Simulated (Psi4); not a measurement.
CH3Cl3Si, charge -1, doublet, at a GFN2-xTB geometry (a state made from the parent by changing its charge; the spin is typed, not shown lowest) (a gas-phase anion, which may not be bound at this level).

Psi4 was given this input:
```
memory 2 GB

molecule {
-1 2
  C    -1.88086609   -0.24439940    0.19810488
  Si   -0.03103582    0.22941078    0.24173562
  Cl    0.94280005   -0.93243123   -1.17927851
  Cl   -0.31054700    2.07327251   -1.15476151
  Cl    0.45531735   -1.18432133    2.03091734
  H    -2.02275001   -1.28867211    0.46708769
  H    -2.44430575    0.35993545    0.90406427
  H    -2.30194304   -0.07745725   -0.79099435
}

set basis 6-31g
set reference uks

energy('m06-2x')
print_variables()
```

**Question.** Give the <S^2> at the level M06-2X/6-31G run with Psi4.

**Answer.** 0.752

**Question.** What is the computed number of basis functions (M06-2X/6-31G)?

**Answer.** 67

**Question.** Estimate the total energy that M06-2X/6-31G returns for this input.

**Answer.** -1709.9327 Eh

**Question.** What nuclear repulsion energy does M06-2X/6-31G give?

**Answer.** 412.1299 Eh

A gas-phase anion may not be bound at this level; its values then depend on the basis.

These values belong to the state on which the SCF converged, which isn't shown to be the lowest.
